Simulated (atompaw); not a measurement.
Logarithmic derivatives: tellurium (Te), PAW (atompaw)

- Element: tellurium (Te)
- Generator: atompaw 4.2.0.5
- Type: PAW
- Functional: LDA (PW92)
- Relativity: scalar-relativistic
- Frozen core: [Kr]
- Valence charge: 16
- Reference configuration: 4d10 5s1.75 5p4.25
- Partial waves: 5s (bound): rc 2.30 bohr; 5s channel at 0.85 Ry: rc 2.00 bohr; 5p (bound): rc 2.30 bohr; 5p channel at 0.25 Ry: rc 2.30 bohr; 4d (bound): rc 1.20 bohr; 4d channel at 0.5 Ry: rc 1.20 bohr
- Local potential: troulliermartins scheme with l = 3 at -0.5 Ry, radius 2.05 bohr
- Core correction: smooth core density matched at 1.20 bohr
- Augmentation charge: sinc compensation charge, radius 2.05 bohr; PAW radius 2.30 bohr; waves and projectors: custom polynom2 7 10 vanderbiltortho

The phase is arctan(r·u′/u) with u = r·R(r), unwrapped; energies in Ry, scanned from -5 to 5 Ry. A pole is an energy at which the radial function vanishes at the test radius. The pseudo phase is shifted by a multiple of π to meet the all-electron one at the reference energy, and phase errors are pseudo minus all-electron; the curves can meet again beyond the range given. Levels narrower than the energy grid can be missing from the lists of poles.

```json
{"channel": "s", "radius (bohr)": "2.32", "reference energy (Ry)": "-1.14", "poles, all-electron": "0.60", "poles, pseudo": "0.60", "unbroken range about the reference energy with phases within 0.05 rad": "below 4.8", "phase error 1 Ry above the reference energy (rad)": "-0.000"}
{"channel": "p", "radius (bohr)": "2.32", "reference energy (Ry)": "-0.46", "poles, all-electron": "2.14", "poles, pseudo": "1.58, 2.17", "unbroken range about the reference energy with phases within 0.05 rad": "below 1.6", "phase error 1 Ry above the reference energy (rad)": "-0.000"}
{"channel": "d", "radius (bohr)": "2.32", "reference energy (Ry)": "-3.09", "poles, all-electron": "-3.01, 4.82", "poles, pseudo": "-3.01", "unbroken range about the reference energy with phases within 0.05 rad": "the whole range", "phase error 1 Ry above the reference energy (rad)": "+0.000"}
```

Note: ghost state, extra bound levels that the all-electron valence spectrum of the same l lacks: s at -103.1 eV. A true bound ghost makes a file unfit for plane-wave use.

Phases in the d channel:

| E (Ry) | all-electron | pseudo |
| --- | --- | --- |
| -5.00 | 1.365 | 1.365 |
| -4.76 | 1.358 | 1.358 |
| -4.52 | 1.349 | 1.350 |
| -4.28 | 1.339 | 1.339 |
| -4.04 | 1.325 | 1.325 |
| -3.80 | 1.305 | 1.305 |
| -3.56 | 1.267 | 1.268 |
| -3.32 | 1.140 | 1.141 |
| -3.08 | -1.377 | -1.377 |
| -2.84 | -1.705 | -1.705 |
| -2.60 | -1.761 | -1.761 |
| -2.36 | -1.790 | -1.790 |
| -2.12 | -1.812 | -1.812 |
| -1.88 | -1.832 | -1.832 |
| -1.64 | -1.852 | -1.851 |
| -1.40 | -1.873 | -1.873 |
| -1.16 | -1.896 | -1.896 |
| -0.92 | -1.923 | -1.923 |
| -0.68 | -1.955 | -1.955 |
| -0.44 | -1.994 | -1.994 |
| -0.20 | -2.043 | -2.043 |
| 0.04 | -2.107 | -2.107 |
| 0.28 | -2.193 | -2.193 |
| 0.52 | -2.314 | -2.314 |
| 0.76 | -2.492 | -2.492 |
| 1.00 | -2.756 | -2.755 |
| 1.24 | -3.120 | -3.117 |
| 1.48 | -3.523 | -3.518 |
| 1.72 | -3.858 | -3.852 |
| 1.96 | -4.092 | -4.085 |
| 2.20 | -4.249 | -4.243 |
| 2.44 | -4.358 | -4.351 |
| 2.68 | -4.436 | -4.430 |
| 2.92 | -4.495 | -4.489 |
| 3.16 | -4.541 | -4.535 |
| 3.40 | -4.579 | -4.571 |
| 3.64 | -4.609 | -4.602 |
| 3.88 | -4.636 | -4.628 |
| 4.12 | -4.658 | -4.650 |
| 4.36 | -4.678 | -4.669 |
| 4.60 | -4.697 | -4.686 |
| 4.84 | -4.713 | -4.702 |

Run time: the atompaw run behind this took 4.8 s on one thread (processor not recorded).
